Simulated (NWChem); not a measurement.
Species: C$_{4}$H$_{4}$O$_{2}$; SMILES O1C=C[C@H]1C=O

```xyz
10

O      0.0633     2.3623    -0.0030
C     -0.1724     1.2267    -0.3558
C     -0.0451     0.0109     0.5464
C      1.0869    -0.8889     0.0886
C      0.1135    -1.7417    -0.3193
O     -0.9936    -1.0279     0.1048
H     -0.4653     0.9489    -1.4134
H     -0.1635     0.2555     1.6210
H      2.1764    -0.8110     0.0450
H     -0.0026    -2.7114    -0.8267
```
Atoms are numbered in this order, from 1.

Structure relaxed at the PBE-D3(BJ)/def2-SVP level.

**Question.** List the 6 lowest vertical singlet excitations from LDA (Slater exchange, VWN5)/def2-SVP, full TDDFT (NWChem).

**Answer.** 
```csv
state,energy (eV),oscillator strength,leading excitation (squared amplitude)
S1,3.88,0.017,HOMO → LUMO (0.95)
S2,4.00,0.020,HOMO−1 → LUMO (0.93)
S3,5.10,0.026,HOMO → LUMO+1 (0.55)
S4,6.37,0.076,HOMO−1 → LUMO+1 (0.49)
S5,6.61,0.019,HOMO−3 → LUMO (0.74)
S6,6.66,0.026,HOMO−2 → LUMO (0.65)
```
